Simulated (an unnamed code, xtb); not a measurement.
**Ranking isomers of C2H10Si3**

15 gas-phase structures of C2H10Si3, found in a search over its isomers (lower ones may exist). Each was relaxed with GFN2-xTB; where two conformers were screened, the lower at r2SCAN-D4/def2-SVP is listed:

A. `[SiH3][C@@H]1[SiH2][C@@H]1[SiH3]`, a singlet
B. `[SiH3]C1([SiH3])C[SiH2]1`, a singlet
C. `[SiH3][SiH]1C[SiH2]C1`, a singlet
D. `C1C[SiH2][SiH2][SiH2]1`, a singlet
E. `C1[SiH2]C[SiH2][SiH2]1`, a singlet
F. `[SiH3][C@@H]1[SiH2][C@H]1[SiH3]`, a singlet
G. `[SiH3][C@H]1C[SiH2][SiH2]1`, a singlet
H. `[SiH3]C=C([SiH3])[SiH3]`, a singlet
I. `C[SiH]1[SiH2]C[SiH2]1`, a singlet
J. `[SiH3]C1[SiH2]C[SiH2]1`, a singlet
K. `[SiH3]/C=C/[SiH2][SiH3]`, a singlet
L. `CC1[SiH2][SiH2][SiH2]1`, a singlet
M. `C=C([SiH3])[SiH2][SiH3]`, a singlet
N. `[SiH3]/C=C\[SiH2][SiH3]`, a singlet
O. `[SiH3][Si@@H]1CC[SiH2]1`, a singlet

Task: Make a reasoned guess at their ranking by r2SCAN-D4/def2-SVP single-point energy.

Result: Calculated order at r2SCAN-D4/def2-SVP: E (0.0), D (11.8), J (13.3), I (13.9), C (16.8), L (24.6), O (29.5), G (30.8), B (39.9), M (40.0), K (41.1), F (41.6), N (42.6), A (42.9), H (43.5) kcal/mol. Less than 1 kcal/mol parts J and I; B and M; K and F; N and A; A and H, so the order within those pairs means little.

Energies above the lowest of each column, in kcal/mol; the last columns are at BLYP-D3(BJ)/def2-SVP geometries and were run for some of them only (a dash: not run or not comparable):

```json
{"structure": "E", "GFN2-xTB": "0.0", "HF/STO-3G": "0.0", "r2SCAN-D4/def2-SVP": "0.0", "BLYP-D3(BJ)/def2-SVP": "0.0", "CCSD(T)/def2-SVP + ΔMP2/def2-TZVPP": "0.0"}
{"structure": "D", "GFN2-xTB": "2.8", "HF/STO-3G": "8.6", "r2SCAN-D4/def2-SVP": "11.8", "BLYP-D3(BJ)/def2-SVP": "9.7", "CCSD(T)/def2-SVP + ΔMP2/def2-TZVPP": "13.8"}
{"structure": "J", "GFN2-xTB": "6.5", "HF/STO-3G": "25.5", "r2SCAN-D4/def2-SVP": "13.3", "BLYP-D3(BJ)/def2-SVP": "11.9", "CCSD(T)/def2-SVP + ΔMP2/def2-TZVPP": "–"}
{"structure": "I", "GFN2-xTB": "18.6", "HF/STO-3G": "21.9", "r2SCAN-D4/def2-SVP": "13.9", "BLYP-D3(BJ)/def2-SVP": "11.4", "CCSD(T)/def2-SVP + ΔMP2/def2-TZVPP": "12.5"}
{"structure": "C", "GFN2-xTB": "12.6", "HF/STO-3G": "20.6", "r2SCAN-D4/def2-SVP": "16.8", "BLYP-D3(BJ)/def2-SVP": "14.2", "CCSD(T)/def2-SVP + ΔMP2/def2-TZVPP": "–"}
{"structure": "L", "GFN2-xTB": "15.7", "HF/STO-3G": "33.1", "r2SCAN-D4/def2-SVP": "24.6", "BLYP-D3(BJ)/def2-SVP": "–", "CCSD(T)/def2-SVP + ΔMP2/def2-TZVPP": "–"}
{"structure": "O", "GFN2-xTB": "14.4", "HF/STO-3G": "33.3", "r2SCAN-D4/def2-SVP": "29.5", "BLYP-D3(BJ)/def2-SVP": "–", "CCSD(T)/def2-SVP + ΔMP2/def2-TZVPP": "–"}
{"structure": "G", "GFN2-xTB": "9.5", "HF/STO-3G": "39.4", "r2SCAN-D4/def2-SVP": "30.8", "BLYP-D3(BJ)/def2-SVP": "–", "CCSD(T)/def2-SVP + ΔMP2/def2-TZVPP": "–"}
{"structure": "B", "GFN2-xTB": "18.8", "HF/STO-3G": "69.9", "r2SCAN-D4/def2-SVP": "39.9", "BLYP-D3(BJ)/def2-SVP": "–", "CCSD(T)/def2-SVP + ΔMP2/def2-TZVPP": "–"}
{"structure": "M", "GFN2-xTB": "15.4", "HF/STO-3G": "58.2", "r2SCAN-D4/def2-SVP": "40.0", "BLYP-D3(BJ)/def2-SVP": "–", "CCSD(T)/def2-SVP + ΔMP2/def2-TZVPP": "–"}
{"structure": "K", "GFN2-xTB": "14.7", "HF/STO-3G": "56.2", "r2SCAN-D4/def2-SVP": "41.1", "BLYP-D3(BJ)/def2-SVP": "–", "CCSD(T)/def2-SVP + ΔMP2/def2-TZVPP": "–"}
{"structure": "F", "GFN2-xTB": "16.8", "HF/STO-3G": "68.0", "r2SCAN-D4/def2-SVP": "41.6", "BLYP-D3(BJ)/def2-SVP": "–", "CCSD(T)/def2-SVP + ΔMP2/def2-TZVPP": "–"}
{"structure": "N", "GFN2-xTB": "15.4", "HF/STO-3G": "58.7", "r2SCAN-D4/def2-SVP": "42.6", "BLYP-D3(BJ)/def2-SVP": "–", "CCSD(T)/def2-SVP + ΔMP2/def2-TZVPP": "–"}
{"structure": "A", "GFN2-xTB": "18.4", "HF/STO-3G": "70.0", "r2SCAN-D4/def2-SVP": "42.9", "BLYP-D3(BJ)/def2-SVP": "–", "CCSD(T)/def2-SVP + ΔMP2/def2-TZVPP": "–"}
{"structure": "H", "GFN2-xTB": "8.6", "HF/STO-3G": "62.7", "r2SCAN-D4/def2-SVP": "43.5", "BLYP-D3(BJ)/def2-SVP": "–", "CCSD(T)/def2-SVP + ΔMP2/def2-TZVPP": "–"}
```

Every level run on E puts it lowest or level with the lowest. CCSD(T)/def2-SVP + ΔMP2/def2-TZVPP orders those it was run on as E (0.0), I (12.5), D (13.8) kcal/mol. Flexible structures stand in one conformer each, not always the lowest. Frequencies (BLYP-D3(BJ)/def2-SVP) were run for D, E, I alone. The ΔMP2 step shifts differences by up to 3.6 kcal/mol, which makes them less sure. ΔMP2 is the change of the MP2 energy from the smaller to the larger basis.

Over these structures GFN2-xTB departs from r2SCAN-D4/def2-SVP by 9.9 kcal/mol on average once a common shift is removed. The r2SCAN-D4/def2-SVP energy: about 5.4 s on a shared host (unnamed code).

Hardware for the timed runs behind this: 2 threads of Arm Neoverse N1. The machines were shared with other jobs. The unnamed code was a development build.
